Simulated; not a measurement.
`C[O][SnH]([CH3])[NH2]` + H₂Se → `C[O][SnH]([CH3])[SeH]` + NH₃  (ligand exchange at the Sn–N bond)

Program: an electronic-structure code. Geometries: PBE0-D4/def2-TZVP. ΔE: electronic, gas phase. CCSD(T)/CBS adds triple-zeta CCSD(T) − MP2 to the extrapolated MP2 energy (def2 sets, frozen cores). This one scheme is used for every species. DFT in def2-TZVPP. def2 core potentials past Kr. For Se, Sn outer-core shells are correlated without core-valence functions, which leaves a few kJ/mol of doubt a bond. Scalar relativity is left out up to krypton. One conformer a species, not always the lowest.

| level | ΔE (kJ/mol) | difference from CCSD(T)/CBS |
| --- | --- | --- |
| r2SCAN-D4 | -91.1 | -0.5 |
| PBE0-D4 | -94.0 | -3.4 |
| ωB97X-V | -84.0 | 6.6 |
| PBE | -89.7 | 0.9 |
| r2SCAN | -90.6 | 0.0 |
| HF/def2-TZVPP | -86.3 | 4.3 |
| SCS-MP2/def2-TZVPP | -83.5 | 7.1 |
| CCSD(T)/def2-TZVPP | -82.3 | 8.3 |
| SCS-MP2/def2-QZVPP | -87.6 | 3.0 |
| HF/CBS(def2) | -86.1 | 4.5 |
| CCSD(T)/CBS | -90.6 | 0 |

Largest T1 diagnostic among the species: 0.012.

The D4 term adds −4.0 kJ/mol with B3LYP and −2.3 kJ/mol with PBE0; it sums over pairs of atoms, weighted by their polarisabilities, and B3LYP, whose exchange is more repulsive, gets the larger term.

B3LYP here is the variant with VWN-RPA as its local correlation; programs differ in this.

CCSD(T)/CBS has its own doubt, a few kJ/mol and more with outer-core shells, so smaller differences from it don't rank the levels.

Wall times of runs on species here (3 to 14 atoms): PBE0-D4/def2-TZVPP single point (4 runs), 0.46 to 5 s each on 2 threads, plus one NVIDIA H100 GPU for 2 of the runs; PBE0-D4/def2-TZVP relaxation (4 runs), 2.4 to 76 s each on 2 threads, plus one NVIDIA H100 GPU for 2 of the runs. The processor was AMD EPYC 7R13. The hosts and some GPUs were shared, so the times are rough. The program was a development build.
